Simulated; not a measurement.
`FC1([SeH])C=N1` + `FC(F)F` → `FC(F)(F)[SeH]` + `FC1C=N1` at 400 K and 1 bar (formal exchange of groups at the Se–C bond).

Isolated molecules relaxed with PBE0-D4/def2-TZVP; ΔE leaves out vibrations. CCSD(T)/CBS adds triple-zeta CCSD(T) − MP2 to the extrapolated MP2 energy (def2 sets, frozen cores). This one scheme is used for every species. For Se outer-core shells are correlated without core-valence functions, which leaves a few kJ/mol of doubt a bond. Scalar relativity is left out up to krypton. Each species was taken in one conformer, which may not be the lowest.

| species | CCSD(T)/CBS energy (Eh) | H − E (kJ/mol) | S (J/(mol·K)) |
| --- | --- | --- | --- |
| `FC1([SeH])C=N1` | -2632.40439 | 118.8 | 345.7 |
| `FC(F)F` | -338.02896 | 84.0 | 275.7 |
| `FC(F)(F)[SeH]` | -2738.71864 | 83.1 | 345.9 |
| `FC1C=N1` | -231.70883 | 117.9 | 281.9 |

H − E and S are ideal-gas, rigid-rotor, harmonic terms from PBE0-D4/def2-TZVP, for one conformer and one mirror image of each species. 1 Eh = 2625.50 kJ/mol, R = 8.31446 J/(mol·K).

**Question.** By hand: ΔE, ΔH, ΔS and ΔG.

**Answer.** ΔE = (-2738.71864) + (-231.70883) − (-2632.40439) − (-338.02896) = 0.00588 Eh = 15.4 kJ/mol. Δ(H − E) = 83.1 + 117.9 − 118.8 − 84.0 = -1.8, so ΔH = 13.6 kJ/mol. ΔS = 345.9 + 281.9 − 345.7 − 275.7 = 6.4 J/(mol·K). ΔG = 13.6 − 400 × (6.4)/1000 = 11.0 kJ/mol.

**Question.** By hand: the equilibrium constant, and the temperature at which ΔG would vanish if ΔH and ΔS stayed fixed.

**Answer.** log₁₀ K = −ΔG/(RT ln 10) = -1.4. ΔG = 0 at ΔH/ΔS = 2125 K, though so small a ΔS makes that figure unsure.

The number of gas molecules stays the same, so ΔS is small and ΔH decides. A doubt of 5 kJ/mol in ΔE shifts log₁₀ K by 0.7 here. Other conformers and mirror images would add mixing entropy, several J/(mol·K) or more a flexible species. These are equilibria of isolated gas molecules and say nothing of rates. Largest T1 diagnostic: 0.012 (customary marks: 0.02 for closed shells, 0.045 for open ones).

Wall-clock times of runs on species here (5 to 7 atoms): PBE0-D4/def2-TZVP relaxation (4 runs), 3.8 to 24 s each; PBE0-D4/def2-TZVP vibrational analysis (4 runs), 11 to 86 s each. They ran on 2 to 4 threads of Arm Neoverse V1 or Arm Neoverse V2 (where recorded). Some hosts were shared with other jobs. The program was a development build.
